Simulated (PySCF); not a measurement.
Isomers of C5H8Si. Computed with PBE0-D3(BJ)/def2-SVP geometry optimisation, gas phase (PySCF). Energies are electronic, without zero-point or thermal terms, for one conformer each. No frequencies were run at this level. Point groups hold within 0.08 Å.

Question: Order them by energy at this level, lowest first, and give relative energies in kJ/mol.
A. `[CH2:1]=[CH:2][Si@H:3]1[CH:4]=[CH:5][CH2:6]1` with C1–C2–Si3–C4 134°
B. `[CH:1]#[C:2]/[CH:3]=[CH:4]/[SiH2:5][CH3:6]` with C3–C4–Si5–C6 123°
C. `[CH:1]#[C:2][C:3](=[CH2:4])[SiH2:5][CH3:6]` with C2–C3–Si5–C6 -57°
D. `C[SiH]1C=CC=C1`
E. `CC1=CC=C[SiH2]1`
F. `[CH2:1]=[C:2]=[C:3]=[CH:4][CH2:5][SiH3:6]` with C3–C4–C5–Si6 102°
G. `C#C/C([SiH3])=C/C`
H. `C#C[C@]1(C)C[SiH2]1`

Answer: D (0.0), E (24.3), A (99.7), C (170.2), B (172.5), G (196.8), F (213.5), H (231.1).

As drawn, the lowest has a C=C bond outside aromatic rings, which the highest lacks; the highest has a three-membered ring and a C≡C bond, which the lowest lacks. Neighbours about 10 kJ/mol apart or less (C#CC(=C)[SiH2]C and C#C/C=C/[SiH2]C) can change places with a better method, another conformer or zero-point energy.

```
             SMILES      E (Eh)  E rel (kJ/mol)  dipole (D)  point group       A, B, C (MHz)
     C[SiH]1C=CC=C1  -484.23036             0.0        0.62           Cs    5370, 2467, 1953
    CC1=CC=C[SiH2]1  -484.22111            24.3        0.60      near Cs    4804, 2758, 1809
    C=C[Si@H]1C=CC1  -484.19237            99.7        0.54            –    7724, 1745, 1615
    C#CC(=C)[SiH2]C  -484.16553           170.2        0.61           C1    3674, 2143, 1518
    C#C/C=C/[SiH2]C  -484.16464           172.5        0.76           C1  11283, 1026, 984.2
  C#C/C([SiH3])=C/C  -484.15540           196.8        1.34            –    3571, 2158, 1378
     C=C=C=CC[SiH3]  -484.14905           213.5        0.64           C1   8738, 1033, 978.2
C#C[C@]1(C)C[SiH2]1  -484.14235           231.1        0.98           C1    4160, 2322, 1872
```

Cost: 8 timed runs behind this (PBE0-D3(BJ)/def2-SVP geometry optimisation; inputs of 14 atoms) needed 29 to 85 s of wall time each (median 51 s), on one thread of Arm Neoverse N1 or Arm Neoverse V1 (where recorded). Some hosts were shared, so the times are rough.
